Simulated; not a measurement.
Consider the substitution at a C–B bond: `C[B](C)[GeH3]` + `C=C(O)C=N` → `C=C(C=N)OC` + `C[BH][GeH3]`.

Isolated molecules relaxed with PBE0-D4/def2-TZVP; ΔE leaves out vibrations. CBS: MP2 limit from def2 TZ/QZ plus the TZ coupled-cluster correction, frozen cores. Functionals use def2-TZVPP. For Ge outer-core shells are correlated without core-valence functions, which leaves a few kJ/mol of doubt a bond. Scalar relativity is left out up to krypton. Each species was taken in one conformer, which may not be the lowest.

| level | ΔE (kJ/mol) |
| --- | --- |
| BHLYP-D4 | 124.9 |
| PBE | 141.6 |
| r2SCAN0 | 138.5 |
| HF/CBS(def2) | 108.6 |

Question: What does CCSD(T)/CBS give? (An estimate is asked.)

Answer: Computed: +130.7 kJ/mol. The listed levels differ from it by -5.8, 10.9, 7.8, -22.1 kJ/mol.

Largest T1 diagnostic among the species: 0.013.

In def2-TZVPP, CCSD(T) changes the Hartree–Fock value by +18.1 kJ/mol (the triples alone add +2.2 kJ/mol) and MP2 changes it by +26.1 kJ/mol. Leaving LDA and LC-ωPBE aside and taking each functional with its dispersion term where it has one, the values, not all of them listed here, spread over 16.7 kJ/mol, from BHLYP-D4 to PBE-D4. LDA lies +12.2 kJ/mol from PBE without D4. At CCSD(T), def2-SVP lies −11.4 kJ/mol from the extrapolated value and def2-TZVPP −4.4 kJ/mol.

CCSD(T)/CBS has its own doubt, a few kJ/mol and more with outer-core shells, so smaller differences from it don't rank the levels.

Wall times of runs on species here (10 to 13 atoms): PBE-D4/def2-TZVPP single point (4 runs), 2.2 to 3.5 s each; PBE0-D4/def2-TZVPP single point (4 runs), 2.6 to 3.7 s each; PBE0-D4/def2-TZVP relaxation (4 runs), 18 to 51 s each; PBE0-D4/def2-TZVP vibrational analysis (4 runs), 2.3 to 3.8 min each. They ran on 2 to 4 threads of Arm Neoverse V1 or Arm Neoverse V2 (where recorded). Some hosts were shared, so the times are rough. The program was a development build.
